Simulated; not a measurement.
Reactions of C$_{2}$H$_{8}$AlB, SMILES `B[CH2][AlH][CH3]`.

Isolated molecules relaxed with PBE0-D4/def2-TZVP; ΔE leaves out vibrations. CBS: MP2 limit from def2 TZ/QZ plus the TZ coupled-cluster correction, frozen cores. This one scheme is used for every species. DFT in def2-TZVPP. Triplets are unrestricted, without spin–orbit coupling. Elements past krypton have def2 core potentials. For Se, Te outer-core shells are correlated without core-valence functions, which leaves a few kJ/mol of doubt a bond. Scalar relativity is left out up to krypton. One conformer a species, not always the lowest. Close contacts that the SMILES don't draw, and that count in the energies: O···B 1.65 Å in `BC(O)OC`; S···Al 2.50 Å in `[CH3][AlH][CH2]S`; Te···Al 2.86 Å in `[CH3][AlH][CH2][TeH]`.

| reaction | MP2/CBS(def2) (kcal/mol) | CCSD/CBS(def2) (kcal/mol) | PBE0-D4 (kcal/mol) |
| --- | --- | --- | --- |
| `B[CH2][AlH][CH3]` + H₂O → `B[CH2][AlH][OH]` + CH₄ | -35.5 | -35.2 | -33.7 |
| `B[CH2][AlH][CH3]` + `CC[SeH]` → `B[Se]CC` + `[CH3][AlH][CH3]` | -14.4 | -13.4 | -13.1 |
| `B[CH2][AlH][CH3]` + `COC(O)S` → `BC(O)OC` + `[CH3][AlH][CH2]S` | 8.1 | 9.9 | 6.8 |
| `B[CH2][AlH][CH3]` + H₂Te → `[CH3][AlH][CH2][TeH]` + BH₃ | 10.8 | 13.0 | 15.7 |
| `B[CH2][AlH][CH3]` → `[BH2][AlH][CH3]` + `[CH2]` (triplet) | 138.1 | 129.1 | 132.0 |

Q: Give the CCSD(T)/CBS values in the same order. (Estimate.)

A: Computed: -34.9, -13.8, 8.3, 12.3, 132.6 kcal/mol.

Largest T1 diagnostic: 0.013, for `BC(O)OC`.

Wall times of runs on species here (3 to 12 atoms): PBE0-D4/def2-TZVPP single point (15 runs), 0.2 to 5 s each; PBE0-D4/def2-TZVP relaxation (15 runs), 0.8 s to 1.9 min each; CCSD(T)/def2-TZVPP single point (15 runs), 0.3 s to 8 min each; PBE0-D4/def2-TZVP vibrational analysis (12 runs), 0.8 s to 3.6 min each. They ran on 2 to 4 threads of various AMD EPYC, Arm Neoverse and Intel Xeon processors (where recorded). Some hosts were shared with other jobs. The program was a development build.
